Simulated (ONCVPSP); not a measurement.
## Pseudopotential generation for Gd: ONCV, PBE, fully relativistic.

The input file (ONCVPSP 4.0.1):

```
# ATOM AND REFERENCE CONFIGURATION
# atsym  z   nc   nv     iexc    psfile
  Gd 64.00    9    5        4      upf
#
#   n    l    f
    1    0    2.00
    2    0    2.00
    2    1    6.00
    3    0    2.00
    3    1    6.00
    3    2   10.00
    4    0    2.00
    4    1    6.00
    4    2   10.00
    4    3    7.00
    5    0    2.00
    5    1    6.00
    5    2    1.00
    6    0    1.50
#
# PSEUDOPOTENTIAL AND OPTIMIZATION
# lmax
    3
#
#   l,   rc,      ep,       ncon, nbas, qcut
    0    2.35    0.00    4    7    4.30
    1    1.65    0.00    4    8    4.40
    2    2.95    0.00    5    9    4.50
    3    1.00    0.00    4    8   20.30
#
# LOCAL POTENTIAL
# lloc, lpopt,  rc(5),   dvloc0
    4    5    0.90    4.00
#
# VANDERBILT-KLEINMAN-BYLANDER PROJECTORs
# l, nproj, debl
    0    2    0.60
    1    2    1.70
    2    2    3.10
    3    2    2.60
#
# MODEL CORE CHARGE
# icmod, fcfact, rcfact
    3    5.25    1.40
#
# LOG DERIVATIVE ANALYSIS
# epsh1, epsh2, depsh
   -3.00    5.00    0.02
#
# OUTPUT GRID
# rlmax, drl
    6.00    0.01
#
# TEST CONFIGURATIONS
# ncnf
    4
# nvcnf
#   n    l    f
    5
    4    3    7.00
    5    0    2.00
    5    1    6.00
    5    2    1.00
    6    0    2.00
#
    5
    4    3    7.00
    5    0    2.00
    5    1    6.00
    5    2    1.00
    6    0    1.00
#
    5
    4    3    7.00
    5    0    2.00
    5    1    6.00
    5    2    1.00
    6    0    0.00
#
    5
    4    3    7.00
    5    0    2.00
    5    1    6.00
    5    2    0.00
    6    0    0.00
#
```

Command:

```bash
oncvpspr.x < Gd.dat > Gd.out
```

The program printed (shortened: citation, most of the input echo, consistency checks and plot data are left out):

```
ONCVPSP  (Optimized Norm-Conservinng Vanderbilt PSeudopotential)
relativistic version 4.0.1

#   n    l    f        energy (Ha)
    1    0    2.00    -1.8394911D+03
    2    0    2.00    -3.0365982D+02
    2    1    6.00    -2.6274625D+02    -2.8831947D+02
    3    0    2.00    -6.7404223D+01
    3    1    6.00    -5.5516186D+01    -6.0762210D+01
    3    2   10.00    -4.2915255D+01    -4.4058040D+01
    4    0    2.00    -1.3665815D+01
    4    1    6.00    -9.9128659D+00    -1.1080438D+01
    4    2   10.00    -5.4449927D+00    -5.6561013D+00
    4    3    7.00    -4.1746217D-01    -4.4523243D-01
    5    0    2.00    -1.9356240D+00
    5    1    6.00    -1.0652751D+00    -1.2250942D+00
    5    2    1.00    -1.9205211D-01    -2.0270070D-01
    6    0    1.50    -2.4326844D-01

Reference configufation results
  iterations    31
  all-electron total energy (Ha)   -1.12799962D+04

Begin loop to  construct optimized pseudo wave functions
and semi-local pseudopoentials for all angular momenta

Calculating optimized projector #   1

 for l=   0

    Fraction of norm inside rc  0.974617
    Optimizing pswf for qcut=   4.30 a_B^-1,  ecut=   9.27 Ha
    Residual kinetic energy error=  6.58D-05 Ha

    Energy error per electron        Cutoff
         Ha          eV             Ha
         0.01000     0.27211        2.82
         0.00100     0.02721        6.37
         0.00010     0.00272        9.11
         0.00001     0.00027       21.53

Calculating optimized projector #   2

 for l=   0

    Fraction of norm inside rc  0.099161
    Optimizing pswf for qcut=   4.30 a_B^-1,  ecut=   9.27 Ha
    Residual kinetic energy error=  1.53D-04 Ha

    Energy error per electron        Cutoff
         Ha          eV             Ha
         0.01000     0.27211        2.51
         0.00100     0.02721        6.76
         0.00010     0.00272        9.99
         0.00001     0.00027       27.42

   Wellstate for l =  1  n =  6 kap= -2
     eigenvalue =   0.6347
     asymptotic potential =   1.1347
     half-point radius =  2.8797

Calculating optimized projector #   1

 for l=   1

    Fraction of norm inside rc  0.594423
    Optimizing pswf for qcut=   4.41 a_B^-1,  ecut=   9.70 Ha
    Residual kinetic energy error=  7.36D-03 Ha

    Energy error per electron        Cutoff
         Ha          eV             Ha
         0.01000     0.27211        7.56
         0.00100     0.02721       56.74
         0.00010     0.00272       74.79
         0.00001     0.00027       98.44

Calculating optimized projector #   2

 for l=   1

    Fraction of norm inside rc  0.136676
    Optimizing pswf for qcut=   4.41 a_B^-1,  ecut=   9.70 Ha
    Residual kinetic energy error=  5.82D-03 Ha

    Energy error per electron        Cutoff
         Ha          eV             Ha
         0.01000     0.27211        6.00
         0.00100     0.02721       20.53
         0.00010     0.00272       55.83
         0.00001     0.00027       97.24

   Wellstate for l =  1  n =  6 kap=  1
     eigenvalue =   0.4749

Calculating optimized projector #   1

 for l=   1

    Fraction of norm inside rc  0.664463
    Optimizing pswf for qcut=   4.41 a_B^-1,  ecut=   9.70 Ha
    Residual kinetic energy error=  5.53D-03 Ha

    Energy error per electron        Cutoff
         Ha          eV             Ha
         0.01000     0.27211        5.92
         0.00100     0.02721       52.32
         0.00010     0.00272       74.68
         0.00001     0.00027       98.54

Calculating optimized projector #   2

 for l=   1

    Fraction of norm inside rc  0.134228
    Optimizing pswf for qcut=   4.41 a_B^-1,  ecut=   9.70 Ha
    Residual kinetic energy error=  4.31D-03 Ha

    Energy error per electron        Cutoff
         Ha          eV             Ha
         0.01000     0.27211        5.99
         0.00100     0.02721       15.63
         0.00010     0.00272       46.32
         0.00001     0.00027       77.33

   Wellstate for l =  2  n =  8 kap= -3
     eigenvalue =   2.9079
     asymptotic potential =   3.4079
     half-point radius =  4.6493

Calculating optimized projector #   1

 for l=   2

    Fraction of norm inside rc  0.651430
    Optimizing pswf for qcut=   4.51 a_B^-1,  ecut=  10.16 Ha
    Residual kinetic energy error=  1.67D-05 Ha

    Energy error per electron        Cutoff
         Ha          eV             Ha
         0.01000     0.27211        5.55
         0.00100     0.02721        7.47
         0.00010     0.00272        9.03
         0.00001     0.00027       12.16

Calculating optimized projector #   2

 for l=   2

    Fraction of norm inside rc  0.207528
    Optimizing pswf for qcut=   4.51 a_B^-1,  ecut=  10.16 Ha
    Residual kinetic energy error=  1.93D-03 Ha

    Energy error per electron        Cutoff
         Ha          eV             Ha
         0.01000     0.27211        8.05
         0.00100     0.02721       11.76
         0.00010     0.00272       35.14
         0.00001     0.00027       42.85

   Wellstate for l =  2  n =  8 kap=  2
     eigenvalue =   2.8973

Calculating optimized projector #   1

 for l=   2

    Fraction of norm inside rc  0.676547
    Optimizing pswf for qcut=   4.51 a_B^-1,  ecut=  10.16 Ha
    Residual kinetic energy error=  2.25D-05 Ha

    Energy error per electron        Cutoff
         Ha          eV             Ha
         0.01000     0.27211        5.75
         0.00100     0.02721        7.67
         0.00010     0.00272        9.20
         0.00001     0.00027       13.60

Calculating optimized projector #   2

 for l=   2

    Fraction of norm inside rc  0.208984
    Optimizing pswf for qcut=   4.51 a_B^-1,  ecut=  10.16 Ha
    Residual kinetic energy error=  2.27D-03 Ha

    Energy error per electron        Cutoff
         Ha          eV             Ha
         0.01000     0.27211        8.27
         0.00100     0.02721       12.18
         0.00010     0.00272       36.51
         0.00001     0.00027       43.25

   Wellstate for l =  3  n =  6 kap= -4
     eigenvalue =   2.1825
     asymptotic potential =   2.6825
     half-point radius =  3.3867

Calculating optimized projector #   1

 for l=   3

    Fraction of norm inside rc  0.701917
    Optimizing pswf for qcut=  20.30 a_B^-1,  ecut= 205.96 Ha
    Residual kinetic energy error=  4.39D-07 Ha

    Energy error per electron        Cutoff
         Ha          eV             Ha
         0.01000     0.27211      128.37
         0.00100     0.02721      149.22
         0.00010     0.00272      166.36
         0.00001     0.00027      180.60

Calculating optimized projector #   2

 for l=   3

    Fraction of norm inside rc  0.044836
    Optimizing pswf for qcut=  20.30 a_B^-1,  ecut= 205.96 Ha
    Residual kinetic energy error=  2.10D-08 Ha

    Energy error per electron        Cutoff
         Ha          eV             Ha
         0.01000     0.27211      111.85
         0.00100     0.02721      137.80
         0.00010     0.00272      158.68
         0.00001     0.00027      175.41

   Wellstate for l =  3  n =  6 kap=  3
     eigenvalue =   2.1548

Calculating optimized projector #   1

 for l=   3

    Fraction of norm inside rc  0.710995
    Optimizing pswf for qcut=  20.30 a_B^-1,  ecut= 205.96 Ha
    Residual kinetic energy error=  3.08D-07 Ha

    Energy error per electron        Cutoff
         Ha          eV             Ha
         0.01000     0.27211      128.99
         0.00100     0.02721      149.86
         0.00010     0.00272      167.01
         0.00001     0.00027      181.05

Calculating optimized projector #   2

 for l=   3

    Fraction of norm inside rc  0.044240
    Optimizing pswf for qcut=  20.30 a_B^-1,  ecut= 205.96 Ha
    Residual kinetic energy error=  2.29D-08 Ha

    Energy error per electron        Cutoff
         Ha          eV             Ha
         0.01000     0.27211      112.31
         0.00100     0.02721      138.20
         0.00010     0.00272      159.08
         0.00001     0.00027      175.76

Construct Vanderbilt / Kleinmman-Bylander projectors

B matrix Hermiticity error, ll=  0  kap= -1
   1   2    1.4796D-04

  Orthonormal projector coefficients  1.5100E+01  1.2285E+00

B matrix Hermiticity error, ll=  1  kap= -2
   1   2    2.2584D-04

  Orthonormal projector coefficients  1.2982E+01  2.4864E+00

B matrix Hermiticity error, ll=  1  kap=  1
   1   2    2.5901D-04

  Orthonormal projector coefficients  1.3084E+01  2.4384E+00

B matrix Hermiticity error, ll=  2  kap= -3
   1   2    1.1919D-04

  Orthonormal projector coefficients  1.1464E+01  1.4784E+00

B matrix Hermiticity error, ll=  2  kap=  2
   1   2    1.2550D-04

  Orthonormal projector coefficients  1.8221E+01  2.0104E+00

B matrix Hermiticity error, ll=  3  kap= -4
   1   2   -4.8739D-04

  Orthonormal projector coefficients -3.0183E+01 -8.0456E+00

B matrix Hermiticity error, ll=  3  kap=  3
   1   2   -4.9516D-04

  Orthonormal projector coefficients -3.0353E+01 -8.0759E+00

 Orthonormal scalar projector coefficients, l =  1
  1.2995E+01  2.4657E+00  2.4408E-02  1.3859E-03

 Orthonormal spin-orbit projector coefficients, l =  1
 -8.3692E-01  6.3229E-01  2.0824E-01 -3.9344E-02

 Orthonormal scalar projector coefficients, l =  2
  1.4081E+01  1.7712E+00  5.6700E-03  1.2371E-05

 Orthonormal spin-orbit projector coefficients, l =  2
 -2.9630E+00  3.6501E-02  1.1311E-02 -6.3558E-04

 Orthonormal scalar projector coefficients, l =  3
 -3.0256E+01 -8.0586E+00 -4.0677E-06 -9.8553E-09

 Orthonormal spin-orbit projector coefficients, l =  3
  4.8761E-02  9.4817E-03 -1.0386E-03 -2.2619E-06

Model core correction analysis
  based on d2Exc/dn_idn_j

d2excae - all-electron derivatives

   -1.826259D-02   -1.021708D-02   -7.542138D-03   -2.645158D-03
   -1.078314D-03
   -1.021699D-02   -2.044326D-02   -1.761005D-02   -6.797862D-03
   -1.460755D-03
   -7.542076D-03   -1.761007D-02   -1.747160D-02   -9.615257D-03
   -2.511043D-03
   -2.645109D-03   -6.797785D-03   -9.615131D-03   -1.516662D-02
   -1.449119D-02
   -1.078185D-03   -1.460487D-03   -2.510263D-03   -1.448873D-02
   -2.561253D-02

d2excps - pseudofunction derivatives with no core correction

   -4.911767D-02   -2.514436D-02   -1.307980D-02   -3.615875D-03
   -2.410339D-03
   -2.514508D-02   -2.515709D-02   -2.176230D-02   -8.604164D-03
   -1.890294D-03
   -1.307979D-02   -2.176209D-02   -2.411110D-02   -1.325965D-02
   -3.000991D-03
   -3.615758D-03   -8.603867D-03   -1.325947D-02   -1.956026D-02
   -1.709452D-02
   -2.410167D-03   -1.889606D-03   -2.999395D-03   -1.708965D-02
   -2.955967D-02

rms 2nd derivative error    8.118171E-03

rmatch, rhocmatch    0.9206   11.4137

Teter function model core charge with specified parameters

d2excps - pseudofunction derivatives with core correction

   -3.147273D-02   -1.686066D-02   -1.000708D-02   -3.257312D-03
   -1.654148D-03
   -1.686068D-02   -1.955539D-02   -1.858575D-02   -8.143664D-03
   -1.464273D-03
   -1.000692D-02   -1.858552D-02   -2.203196D-02   -1.294535D-02
   -2.787032D-03
   -3.257179D-03   -8.143353D-03   -1.294512D-02   -1.951148D-02
   -1.706001D-02
   -1.653898D-03   -1.463610D-03   -2.785437D-03   -1.705514D-02
   -2.951939D-02

rms 2nd derivative error    3.863236E-03

Pseudoatom total energy -111.884253

Diagnostic tests using Vanderbilt-Kleinman-Bylander pseudopotentials
  relativistic with J = L +/- 1/2 projectors

   l  kap   rcore       rmatch      e in        delta e    norm test   slope test

   0  -1   2.3546771   2.4261702  -1.9356240   0.0000011   1.0001552   1.0001445
   0  -1   2.3546771   2.4261702  -0.2432684   0.0000010   1.0000196   1.0000157

   1  -2   1.6544380   1.7046704  -1.0652751  -0.0000127   1.0000884   1.0001172
   1   1   1.6544380   1.7046704  -1.2250942  -0.0000024   1.0001035   1.0001062
   1  -2   1.6544380   1.7046704   0.6347249  -0.0000035   1.0003741   1.0003741
   1   1   1.6544380   1.7046704   0.5734896  -0.0000005   1.0003770   1.0003770

   2  -3   2.9556611   3.0454014  -0.1920521  -0.0000005   1.0000169   1.0000251
   2   2   2.9556611   3.0454014  -0.2027007   0.0000005   1.0000209   1.0000164
   2  -3   2.9556611   3.0454014   2.9079479   0.0000017   1.0001163   1.0001163
   2   2   2.9556611   3.0454014   2.8972197   0.0000023   1.0001210   1.0001210

   3  -4   1.0009678   1.0313594  -0.4174622  -0.0000174   1.0002844   1.0003342
   3   3   1.0009678   1.0313594  -0.4452324   0.0001179   1.0003340   1.0001238
   3  -4   1.0009678   1.0313594   2.1825378   0.0000003   1.0006582   1.0006582
   3   3   1.0009678   1.0313594   2.1792956   0.0000082   1.0006548   1.0006548

Diagnostic tests using Vanderbilt-Kleinman-Bylander pseudopotentials
  relativistic with scalar and spin-orbit non-local projectors

   l  kap   rcore       rmatch      e in        delta e    norm test   slope test

   0  -1   2.3546771   2.4261702  -1.9356240   0.0000011   1.0001552   1.0001445
   0  -1   2.3546771   2.4261702  -0.2432684   0.0000010   1.0000196   1.0000157

   1  -2   1.6544380   1.7046704  -1.0652751  -0.0001222   1.0000899   0.9999203
   1   1   1.6544380   1.7046704  -1.2250942  -0.0001225   1.0001100   0.9999622
   1  -2   1.6544380   1.7046704   0.6347249  -0.0001531   1.0003524   1.0003524
   1   1   1.6544380   1.7046704   0.5734896  -0.0001294   1.0003503   1.0003503

   2  -3   2.9556611   3.0454014  -0.1920521  -0.0011705   1.0012487   0.9921526
   2   2   2.9556611   3.0454014  -0.2027007  -0.0014470   1.0015147   0.9916220
   2  -3   2.9556611   3.0454014   2.9079479   0.0001110   1.0001234   1.0001234
   2   2   2.9556611   3.0454014   2.8972197  -0.0001837   1.0002109   1.0002109

   3  -4   1.0009678   1.0313594  -0.4174622  -0.0000170   1.0002844   1.0003346
   3   3   1.0009678   1.0313594  -0.4452324   0.0001183   1.0003340   1.0001241
   3  -4   1.0009678   1.0313594   2.1825378   0.0000005   1.0006582   1.0006582
   3   3   1.0009678   1.0313594   2.1792956   0.0000084   1.0006549   1.0006549

Ghost test for J = L + 1/2

 Testing for bound ghosts
   n   l    E NL Schr. Eq   E Basis Diag.   E Cutoff

       0                       -5.879887     34.47  WARNING - GHOST(-)
   1   0       -1.935623       -1.935564     34.47
   2   0       -0.243267       -0.229986     34.47

   2   1       -1.065288       -1.064815    110.51

   3   2       -0.192053       -0.191466     50.73

   4   3       -0.417480       -0.407868    387.80

 Testing for highly-localized positive-energy ghosts
       l    <radius>/rc     E Basis Diag.   E Cutoff

       1        0.300851        2.508244    110.51  WARNING - GHOST(+)

       2        0.216371       11.039906     50.73  WARNING - GHOST(+)

Ghost test for J = L - 1/2

 Testing for bound ghosts
   n   l    E NL Schr. Eq   E Basis Diag.   E Cutoff

       0                       -5.879887     34.47  WARNING - GHOST(-)
   1   0       -1.935623       -1.935564     34.47
   2   0       -0.243267       -0.229986     34.47

   2   1       -1.225097       -1.224878    110.51

   3   2       -0.202700       -0.202237     50.73

   4   3       -0.445114       -0.436327    387.80

 Testing for highly-localized positive-energy ghosts
       l    <radius>/rc     E Basis Diag.   E Cutoff

       1        0.443576        3.409720    110.51  WARNING - GHOST(+)

       2        0.859153       20.926521     50.73  WARNING - GHOST(+)

Test configuration 0

   n   l kap    f        eae           eps        diff
   1   0  -1  2.0000-1839.49109249
   2   0  -1  2.0000 -303.65981689
   2   1  -2  4.0000 -262.74625031
   2   1   1  2.0000 -288.31947458
   3   0  -1  2.0000  -67.40422333
   3   1  -2  4.0000  -55.51618624
   3   1   1  2.0000  -60.76221006
   3   2  -3  6.0000  -42.91525456
   3   2   2  4.0000  -44.05804027
   4   0  -1  2.0000  -13.66581528
   4   1  -2  4.0000   -9.91286591
   4   1   1  2.0000  -11.08043803
   4   2  -3  6.0000   -5.44499271
   4   2   2  4.0000   -5.65610127
   4   3  -4  4.0000   -0.41746217   -0.41747962   -1.74E-05
   4   3   3  3.0000   -0.44523243   -0.44511450    1.18E-04
   5   0  -1  2.0000   -1.93562401   -1.93562287    1.15E-06
   5   1  -2  4.0000   -1.06527507   -1.06528775   -1.27E-05
   5   1   1  2.0000   -1.22509422   -1.22509661   -2.38E-06
   5   2  -3  0.6000   -0.19205211   -0.19205256   -4.53E-07
   5   2   2  0.4000   -0.20270070   -0.20270015    5.46E-07
   6   0  -1  1.5000   -0.24326844   -0.24326743    1.01E-06

    Total energies and differences
      AE_ref= -1.12799962E+04  AE_tst= -1.12799962E+04  dif=  0.00E+00
      PS_ref= -1.11884253E+02  PS_tst= -1.11884253E+02  dif= -2.42E-13
      PSP excitation error=  2.42E-13

Test configuration 1

   n   l kap    f        eae           eps        diff
   1   0  -1  2.0000-1839.37969700
   2   0  -1  2.0000 -303.54898343
   2   1  -2  4.0000 -262.63539484
   2   1   1  2.0000 -288.20858810
   3   0  -1  2.0000  -67.29350758
   3   1  -2  4.0000  -55.40546920
   3   1   1  2.0000  -60.65148618
   3   2  -3  6.0000  -42.80454760
   3   2   2  4.0000  -43.94733169
   4   0  -1  2.0000  -13.55507012
   4   1  -2  4.0000   -9.80211810
   4   1   1  2.0000  -10.96969374
   4   2  -3  6.0000   -5.33426720
   4   2   2  4.0000   -5.54537457
   4   3  -4  4.0000   -0.30679769   -0.30616199    6.36E-04
   4   3   3  3.0000   -0.33456050   -0.33377467    7.86E-04
   5   0  -1  2.0000   -1.82485115   -1.82463531    2.16E-04
   5   1  -2  4.0000   -0.95451342   -0.95456977   -5.64E-05
   5   1   1  2.0000   -1.11429394   -1.11430664   -1.27E-05
   5   2  -3  0.6000   -0.08921676   -0.08927117   -5.44E-05
   5   2   2  0.4000   -0.09903868   -0.09909263   -5.40E-05
   6   0  -1  2.0000   -0.15163731   -0.15162003    1.73E-05

    Total energies and differences
      AE_ref= -1.12799962E+04  AE_tst= -1.12800946E+04  dif= -9.85E-02
      PS_ref= -1.11884253E+02  PS_tst= -1.11982698E+02  dif= -9.84E-02
      PSP excitation error= -8.58E-06

Test configuration 2

   n   l kap    f        eae           eps        diff
   1   0  -1  2.0000-1839.61407494
   2   0  -1  2.0000 -303.78208474
   2   1  -2  4.0000 -262.86854939
   2   1   1  2.0000 -288.44181557
   3   0  -1  2.0000  -67.52623550
   3   1  -2  4.0000  -55.63820015
   3   1   1  2.0000  -60.88423733
   3   2  -3  6.0000  -43.03727104
   3   2   2  4.0000  -44.18006096
   4   0  -1  2.0000  -13.78787383
   4   1  -2  4.0000  -10.03493986
   4   1   1  2.0000  -11.20249982
   4   2  -3  6.0000   -5.56705290
   4   2   2  4.0000   -5.77816034
   4   3  -4  4.0000   -0.53939575   -0.54022586   -8.30E-04
   4   3   3  3.0000   -0.56718028   -0.56789317   -7.13E-04
   5   0  -1  2.0000   -2.05767738   -2.05792065   -2.43E-04
   5   1  -2  4.0000   -1.18697131   -1.18693276    3.85E-05
   5   1   1  2.0000   -1.34697508   -1.34696545    9.63E-06
   5   2  -3  0.6000   -0.30413017   -0.30405645    7.37E-05
   5   2   2  0.4000   -0.31562183   -0.31554657    7.53E-05
   6   0  -1  1.0000   -0.34079711   -0.34082439   -2.73E-05

    Total energies and differences
      AE_ref= -1.12799962E+04  AE_tst= -1.12798504E+04  dif=  1.46E-01
      PS_ref= -1.11884253E+02  PS_tst= -1.11738452E+02  dif=  1.46E-01
      PSP excitation error= -4.38E-06

Test configuration 3

   n   l kap    f        eae           eps        diff
   1   0  -1  2.0000-1839.89023178
   2   0  -1  2.0000 -304.05632364
   2   1  -2  4.0000 -263.14287958
   2   1   1  2.0000 -288.71626408
   3   0  -1  2.0000  -67.79951100
   3   1  -2  4.0000  -55.91148043
   3   1   1  2.0000  -61.15756560
   3   2  -3  6.0000  -43.31059897
   3   2   2  4.0000  -44.45340582
   4   0  -1  2.0000  -14.06130433
   4   1  -2  4.0000  -10.30844325
   4   1   1  2.0000  -11.47595020
   4   2  -3  6.0000   -5.84055771
   4   2   2  4.0000   -6.05165514
   4   3  -4  4.0000   -0.81238200   -0.81542490   -3.04E-03
   4   3   3  3.0000   -0.84021784   -0.84319145   -2.97E-03
   5   0  -1  2.0000   -2.33078311   -2.33163583   -8.53E-04
   5   1  -2  4.0000   -1.45791816   -1.45777209    1.46E-04
   5   1   1  2.0000   -1.61887001   -1.61885237    1.76E-05
   5   2  -3  0.6000   -0.55216477   -0.55187660    2.88E-04
   5   2   2  0.4000   -0.56536701   -0.56507444    2.93E-04
   6   0  -1  0.0000   -0.55216565   -0.55216565    0.00E+00

    Total energies and differences
      AE_ref= -1.12799962E+04  AE_tst= -1.12794058E+04  dif=  5.90E-01
      PS_ref= -1.11884253E+02  PS_tst= -1.11293754E+02  dif=  5.90E-01
      PSP excitation error= -7.82E-05

Test configuration 4

   n   l kap    f        eae           eps        diff
   1   0  -1  2.0000-1840.30594348
   2   0  -1  2.0000 -304.47414328
   2   1  -2  4.0000 -263.56079522
   2   1   1  2.0000 -289.13418265
   3   0  -1  2.0000  -68.21277683
   3   1  -2  4.0000  -56.32474548
   3   1   1  2.0000  -61.57102923
   3   2  -3  6.0000  -43.72462197
   3   2   2  4.0000  -44.86752525
   4   0  -1  2.0000  -14.47447475
   4   1  -2  4.0000  -10.72208865
   4   1   1  2.0000  -11.88930381
   4   2  -3  6.0000   -6.25484409
   4   2   2  4.0000   -6.46583874
   4   3  -4  4.0000   -1.22459668   -1.22306559    1.53E-03
   4   3   3  3.0000   -1.25261912   -1.25093016    1.69E-03
   5   0  -1  2.0000   -2.74062449   -2.73908566    1.54E-03
   5   1  -2  4.0000   -1.85505245   -1.85473867    3.14E-04
   5   1   1  2.0000   -2.02093943   -2.02046887    4.71E-04
   5   2  -3  0.0000   -0.89998328   -0.89998328    0.00E+00
   5   2   2  0.0000   -0.91619770   -0.91619770    0.00E+00
   6   0  -1  0.0000   -0.82745687   -0.82745687    0.00E+00

    Total energies and differences
      AE_ref= -1.12799962E+04  AE_tst= -1.12786773E+04  dif=  1.32E+00
      PS_ref= -1.11884253E+02  PS_tst= -1.10565548E+02  dif=  1.32E+00
      PSP excitation error=  2.20E-04
```

Note: ghosts flagged at negative energy: s at -160.0 eV; GHOST(+) flagged for p3/2 at 68.3 eV, p1/2 at 92.8 eV, d5/2 at 300.4 eV, d3/2 at 569.4 eV. A true bound ghost makes a file unfit for plane-wave use.

The run took about 12 s on one core of a shared server CPU.
